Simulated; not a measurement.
Lr3+, configuration [Rn] 5f13.5 7p0.5 (fractional occupations, a model configuration).

All-electron calculation, scalar-relativistic Kohn-Sham, LDA (Slater exchange, Perdew-Wang correlation), spin-polarised, spherical densities, point nucleus; open shells are filled with parallel spins first (spin-orbit coupling, left out, can overturn this in heavy ions). Program: a radial shooting solver on a logarithmic mesh with Libxc functionals.

Energy parts (eV):
| part | energy |
|---|---|
| total | -1021222.55 |
| kinetic | 1279112.92 |
| electron-nucleus | -2655201.31 |
| Hartree | 370212.92 |
| exchange-correlation | -15347.09 |

Orbitals (lengths in bohr, moments of r in powers of bohr; r(max) is where P^2 peaks):
orbital  occ.  eigenvalue (eV)    r(max)      <r^2>      <r>
1s up       1        -154269.6  0.006458  0.0001857  0.01138
1s down     1        -154269.6  0.006458  0.0001857  0.01138
2s up       1        -30210.16   0.04004   0.002734  0.04778
2s down     1        -30210.15   0.04004   0.002734  0.04778
2p up       3        -23853.22   0.03567   0.002642  0.04635
2p down     3        -23853.21   0.03567   0.002642  0.04635
3s up       1        -7912.888    0.1145    0.01762   0.1239
3s down     1        -7912.803    0.1145    0.01762   0.1239
3p up       3        -6195.014    0.1206    0.02001   0.1312
3p down     3        -6194.924    0.1206    0.02001   0.1312
3d up       5        -4978.264   0.09921    0.01686   0.1202
3d down     5        -4978.189   0.09921    0.01686   0.1202
4s up       1        -2164.890    0.2539    0.07954   0.2655
4s down     1        -2164.825    0.2539    0.07954   0.2655
4p up       3        -1607.673    0.2779    0.09672   0.2919
4p down     3        -1607.613    0.2779    0.09672   0.2919
4d up       5        -1144.268    0.2803     0.1044   0.3014
4d down     5        -1144.202    0.2803     0.1044   0.3014
4f up       7        -684.4242    0.2383    0.09728   0.2898
4f down     7        -684.3344    0.2383    0.09728   0.2898
5s up       1        -531.3170    0.5129     0.3187   0.5338
5s down     1        -531.0712    0.5129     0.3186   0.5338
5p up       3        -350.5290    0.5786     0.4177   0.6100
5p down     3        -350.2324    0.5786     0.4176   0.6099
5d up       5        -189.1836    0.6428     0.5583   0.7012
5d down     5        -188.8574    0.6427     0.5583   0.7012
6s up       1        -101.6548     1.065      1.505    1.161
6s down     1        -101.3777     1.065      1.506    1.162
6p up       3         -59.2973     1.303      2.416    1.467
6p down     3         -59.0759     1.304      2.414    1.467
5f up       7         -42.5001    0.7609      1.126   0.9676
5f down   6.5         -42.1834    0.7609      1.127   0.9682
7p up     0.5         -19.4229     3.276      13.85    3.534
7p down     0         -18.7923     3.265      13.98    3.546

The highest occupied level is 7p up at -19.423 eV. Summed over all electrons, <r^2> = 51.86 bohr^2, which gives a Langevin (diamagnetic) susceptibility term of -41.1 x 10^-6 cm^3/mol. Spin moment in Bohr magnetons: 1. The density falls to 0.001 e/bohr^3 at r = 3.85 bohr.

Time and hardware: the run behind this needed 0.53 s of wall time on one thread (processor not recorded).
